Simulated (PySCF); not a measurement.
# Magnetic susceptibility: `C=C1C(=C)C(OC=O)=C1Cl`, C7H5ClO2

Molfile (atoms numbered from 1):
```
C7H5ClO2
     RDKit          3D

 15 15  0  0  0  0  0  0  0  0999 V2000
   -2.5987    0.7337    0.4745 C   0  0  0  0  0  0  0  0  0  0  0  0
   -1.2908    0.6102    0.3411 C   0  0  0  0  0  0  0  0  0  0  0  0
   -0.3410   -0.4411   -0.1425 C   0  0  0  0  0  0  0  0  0  0  0  0
   -0.4762   -1.6644   -0.6225 C   0  0  0  0  0  0  0  0  0  0  0  0
    0.7536    0.5107    0.1584 C   0  0  0  0  0  0  0  0  0  0  0  0
    2.1117    0.5601    0.0844 O   0  0  0  0  0  0  0  0  0  0  0  0
    2.8651   -0.4283   -0.3908 C   0  0  0  0  0  0  0  0  0  0  0  0
    2.5131   -1.4844   -0.8192 O   0  0  0  0  0  0  0  0  0  0  0  0
   -0.1168    1.4613    0.5972 C   0  0  0  0  0  0  0  0  0  0  0  0
    0.0476    3.0307    1.2064 Cl  0  0  0  0  0  0  0  0  0  0  0  0
   -3.0382    1.6382    0.8582 H   0  0  0  0  0  0  0  0  0  0  0  0
   -3.2667   -0.0648    0.2044 H   0  0  0  0  0  0  0  0  0  0  0  0
   -1.4545   -2.1009   -0.7267 H   0  0  0  0  0  0  0  0  0  0  0  0
    0.3718   -2.2541   -0.9226 H   0  0  0  0  0  0  0  0  0  0  0  0
    3.9159   -0.0990   -0.3224 H   0  0  0  0  0  0  0  0  0  0  0  0
  1  2  2  0
  2  3  1  0
  3  4  2  0
  3  5  1  0
  5  6  1  0
  6  7  1  0
  7  8  2  0
  5  9  2  0
  9 10  1  0
  9  2  1  0
  1 11  1  0
  1 12  1  0
  4 13  1  0
  4 14  1  0
  7 15  1  0
M  END
```

The calculation used GIAO wB97X-D/pcSseg-1 magnetisability, rotational g tensor and spin-rotation constants, non-relativistic, gas phase (PySCF). Geometry: GFN2-xTB.

**Question.** How diamagnetic is it, and how anisotropic?

**Answer.** Isotropic -1302 × 10⁻³⁰ J/T², or -78.4 × 10⁻⁶ cm³/mol; principal values -1618, -1165, -1124 × 10⁻³⁰ J/T², anisotropy 475 × 10⁻³⁰ J/T² (root of half the summed squared differences of the principal values). The susceptibility is in cgs units.

**Question.** Split it along the inertial axes a, b, c into diamagnetic and paramagnetic parts about the centre of mass, with the quadrupole moment.

**Answer.** 
| axis | χ (10⁻⁶ cm³/mol) | diamagnetic (10⁻⁶ cm³/mol) | paramagnetic (10⁻⁶ cm³/mol) | summed x² of all electrons (Å²) | quadrupole Θ (D Å) |
| --- | --- | --- | --- | --- | --- |
| a | -69.6 | -810.8 | 741.2 | 306.0 | -3.92 |
| b | -68.2 | -1357.1 | 1288.8 | 177.3 | +9.15 |
| c | -97.4 | -2050.4 | 1953.0 | 13.8 | -5.23 |

Anisotropies 2χaa − χbb − χcc = +26.4 and 2χbb − χaa − χcc = +30.6 × 10⁻⁶ cm³/mol. Θ is traceless in Buckingham's convention.

**Question.** And the rotational g tensor?

**Answer.** 
```csv
axis,rotational constant (GHz),g,nuclear part,electronic part
a,1.6873,-0.0311,0.5564,-0.5875
b,0.8995,-0.0204,0.5242,-0.5446
c,0.5867,-0.0029,0.5354,-0.5383
```
Asymmetric top; isotopes 12C, 35Cl, 1H, 16O; no vibrational averaging.

Time and hardware: the PySCF run behind this (15 atoms in its input) took 99 s of wall time on one thread of Intel Xeon at 2.7 GHz, with a peak memory of 0.95 GiB. The host was shared with other jobs.
